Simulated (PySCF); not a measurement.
The calculation used PySCF, delta-SCF UKS SCAN, pcX-2 on the ionised atom, pcseg-1 elsewhere, spin-free X2C. Geometries: GFN2-xTB; isolated species, one conformer each. Values against the vacuum level.

Question: Rank by computed C 1s binding energy, lowest first.
A. C3 in `[CH:1]#[C:2][C:3]([NH2:4])=[O:5]`
B. C4 in `[cH:1]1[cH:2][o:3][cH:4][n:5]1`
C. C1 in `[cH:1]1[cH:2][n:3][o:4][cH:5]1`
D. C2 in `[F:1][c:2]1[cH:3][cH:4][cH:5][cH:6][n:7]1`

Answer: C (291.17 eV), B (292.95 eV), D (293.79 eV), A (294.77 eV).

From the lowest up, the atoms are bonded to: 2 C (aromatic in the SMILES) and H (291.17); O (aromatic in the SMILES), N (aromatic in the SMILES) and H (292.95); F, N (aromatic in the SMILES) and C (aromatic in the SMILES) (293.79); O (double bond), N and C (294.77).

Timing: 4 timed runs behind this (inputs of 8 to 11 atoms) needed 13 to 78 s of wall time each, on one thread (processor not recorded).
